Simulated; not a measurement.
Species: Po44+. Configuration: [Kr] 4d3 4f1 (not the ground configuration). All-electron calculation, scalar-relativistic Kohn-Sham, exchange-only B88, spin-polarised, spherical densities, finite nucleus; open shells are filled with parallel spins first (spin-orbit coupling, left out, can overturn this in heavy ions); Fermi nuclear charge, rms radius 5.5628 fm. Program: a radial shooting solver on a logarithmic mesh with Libxc functionals.

Normalised radial functions P(r) = r R(r), r in bohr:

```
   r/bohr * 3d down, o 4p down (the largest magnitude, 2.64, reaches the edge; | marks zero, & curves that meet)
0.0008561                             &
0.0009653                             &
 0.001088                             &
 0.001227                             &
 0.001384                             &
  0.00156                             &
 0.001759                             &
 0.001983                             &
 0.002236                             &
 0.002521                             &
 0.002842                             &
 0.003205                             *o
 0.003613                             *o
 0.004042                             *o
 0.004557                             *o
 0.005138                             *o
 0.005793                             *o
 0.006531                             * o
 0.007364                             * o
 0.008303                             * o
 0.009362                             *  o
  0.01056                             *  o
   0.0119                             *   o
  0.01342                             |*   o
  0.01513                             |*   o
  0.01706                             |*    o
  0.01923                             | *    o
  0.02169                             | *     o
  0.02445                             |  *    o
  0.02757                             |   *    o
  0.03108                             |    *   o
  0.03505                             |     *  o
  0.03951                             |      * o
  0.04455                             |       o*
  0.05023                             |     o    *
  0.05664                             |   o         *
  0.06386                             |o              *
    0.072                           o |                  *
  0.08118                        o    |                     *
  0.09153                     o       |                       *
   0.1032                  o          |                         *
   0.1164                 o           |                          *
   0.1312                o            |                          *
   0.1479                  o          |                         *
   0.1668                     o       |                       *
   0.1865                          o  |                     *
   0.2103                             |  o              *
   0.2371                             |        o     *
   0.2674                             |          *   o
   0.3015                             |      *           o
   0.3399                             |    *              o
   0.3832                             |  *                o
   0.4321                             |*               o
   0.4872                             |*           o
   0.5493                             *        o
   0.6193                             *     o
   0.6983                             *  o
   0.7873                             *o
   0.8877                             *o
    1.001                             &
    1.128                             &
```

3d down: eigenvalue -4726.5 eV, 0 radial nodes, <r> = 0.153 bohr, 90 % of the charge inside 0.235 bohr. 4p down: eigenvalue -2489.3 eV, 2 radial nodes at r = 0.0676, 0.198 bohr, <r> = 0.353 bohr, 90 % of the charge inside 0.504 bohr.

The calculation behind this took 0.15 s (wall time) on one thread (processor not recorded).
